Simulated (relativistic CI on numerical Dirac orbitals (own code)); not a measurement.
**Radial parameters of No²²⁺**

These numbers are calculated, not measured: Dirac-Coulomb-Breit CI, KLI orbitals optimised for each configuration, QED by a radiative potential, unscaled Slater integrals (own radial code, finite nucleus).

Slater integrals F^k, G^k are unscaled and averaged over j, outside the closed core [Xe] 4f14; ζ comes from projecting the Hamiltonian with its Breit term on Σ l·s of the shell.

- 5d¹⁰6s5f: G^3(6s,5f) = 52629, ζ(5f) = 9045.4 cm⁻¹; <r>(6s) = 0.973, <r^2>(6s) = 1.049, <r>(5f) = 0.7448, <r^2>(5f) = 0.6298 (bohr units).
- 5d¹⁰6s6p: G^1(6s,6p) = 120740, ζ(6p) = 220460 cm⁻¹; <r>(6s) = 0.9707, <r^2>(6s) = 1.045, <r>(6p) = 1.074, <r^2>(6p) = 1.282 (bohr units).
- 5d¹⁰6s6d: G^2(6s,6d) = 66806, ζ(6d) = 22418 cm⁻¹; <r>(6s) = 0.97, <r^2>(6s) = 1.043, <r>(6d) = 1.21, <r^2>(6d) = 1.63 (bohr units).

Averages of the first 10 configurations, taken without configuration mixing, which lowers the lowest level and can move excited configurations by several eV; other configurations of the list can lie among them:

```json
{"Configuration": "5d¹⁰6s²", "Parity": "even", "States": "1", "Average energy above the lowest level (eV)": "0.8"}
{"Configuration": "5d¹⁰6s5f", "Parity": "odd", "States": "28", "Average energy above the lowest level (eV)": "12.8"}
{"Configuration": "5d¹⁰6s6p", "Parity": "odd", "States": "12", "Average energy above the lowest level (eV)": "62.2"}
{"Configuration": "5d¹⁰6s6d", "Parity": "even", "States": "20", "Average energy above the lowest level (eV)": "136.2"}
{"Configuration": "5d⁹6s²5f", "Parity": "odd", "States": "140", "Average energy above the lowest level (eV)": "167.1"}
{"Configuration": "5d¹⁰5f6d", "Parity": "odd", "States": "140", "Average energy above the lowest level (eV)": "148.4"}
{"Configuration": "5d¹⁰6s6f", "Parity": "odd", "States": "28", "Average energy above the lowest level (eV)": "206.1"}
{"Configuration": "5d¹⁰5f5g", "Parity": "odd", "States": "252", "Average energy above the lowest level (eV)": "179.4"}
{"Configuration": "5d¹⁰6p6d", "Parity": "odd", "States": "60", "Average energy above the lowest level (eV)": "200.3"}
{"Configuration": "5d¹⁰5f²", "Parity": "even", "States": "91", "Average energy above the lowest level (eV)": "27.3"}
```

Cost: the run behind this needed 2.2 s on one thread of Intel Xeon Platinum 8488C (Sapphire Rapids). The host was shared with other jobs.
